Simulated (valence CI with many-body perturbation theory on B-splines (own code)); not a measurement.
Results of a calculation; reference values are marked as such.
## Sensitivity of CI+MBPT for Cm83+

Method: valence CI with perturbative core correlation (CI+MBPT): three valence electrons over a frozen Dirac-Fock core [Ne], radial functions for each j: 6 s, 6 p, 5 d, 3 f, 1 g, with the one-electron correlation potential Σ1, the two-electron term Σ2, the three-electron term Σ3, Breit, model QED; selected CI, second order for the rest (own B-spline code, finite nucleus).

The last digits are not significant, and no measured levels were compared; by estimate large intervals hold to a few tenths of a per cent, small ones and those within an open d or f shell to about a per cent.

The reference run has the lowest level (3s^2 3p1/2) J=1/2 and an ionisation energy of 12946.4 eV. Its largest variational space holds 2880 state functions.

Levels are named by their leading jj configuration (3d3/2^4 stands for four electrons in 3d with j = 3/2), which in mixed levels can hold well under half, so a name can repeat and another be missing. Letters in brackets count levels of one name in rising energy.

Changed runs:
A. QED terms on → off
B. correlating orbitals by l 3 3 3 2 1 → 2 5 3 1 1; Breit term on → off; QED terms on → off
C. highest l in the core sums 6 → 4
D. size limit of the variational space 10000 → 100; second order for the rest on → off (bad on purpose)

Excitation energies of the reference run in cm⁻¹, and shifts in cm⁻¹:

| Level | Reference | A | B | C | D |
| --- | --- | --- | --- | --- | --- |
| (3s 3p1/2^2) J=1/2 | 2111920 | +94155 | +366 | -70 | +1019 |
| (3s^2 3p3/2) J=3/2 | 10579500 | -2817 | +114598 | +29 | +2807 |
| (3s 3p1/2 3p3/2) J=3/2 [a] | 12323600 | +89156 | +117969 | -42 | +1371 |
| (3s 3p1/2 3p3/2) J=5/2 | 12537500 | +89909 | +133285 | -41 | +1712 |
| (3s 3p1/2 3p3/2) J=3/2 [b] | 12716700 | +68070 | +131145 | -98 | +2713 |
| (3s 3p1/2 3p3/2) J=1/2 | 12879700 | +90551 | +117317 | -40 | +1492 |
| (3s^2 3d3/2) J=3/2 | 13273600 | +45880 | +142397 | -164 | +3175 |
| (3s 3p1/2 3d3/2) J=3/2 [a] | 14663200 | +121340 | +146985 | -274 | +632 |
| (3p1/2^2 3p3/2) J=3/2 | 14878300 | +158109 | +134732 | -176 | +2830 |
| (3s 3p1/2 3d3/2) J=5/2 | 14898300 | +115321 | +165697 | -294 | +1463 |
| (3s 3p1/2 3d3/2) J=1/2 | 15220400 | +115290 | +146693 | -293 | +211 |
| (3s^2 3d5/2) J=5/2 | 15305000 | +17407 | +190419 | -189 | +1482 |
| Ionisation energy (eV) | 12946.4 | +2.2 | +29.4 | +0.016 | -0.27 |

Timing: 5 timed runs behind this took 8.8 to 13 s of wall time each (median 12 s), on one thread of Arm Neoverse N1. The hosts were shared, so the times are rough.
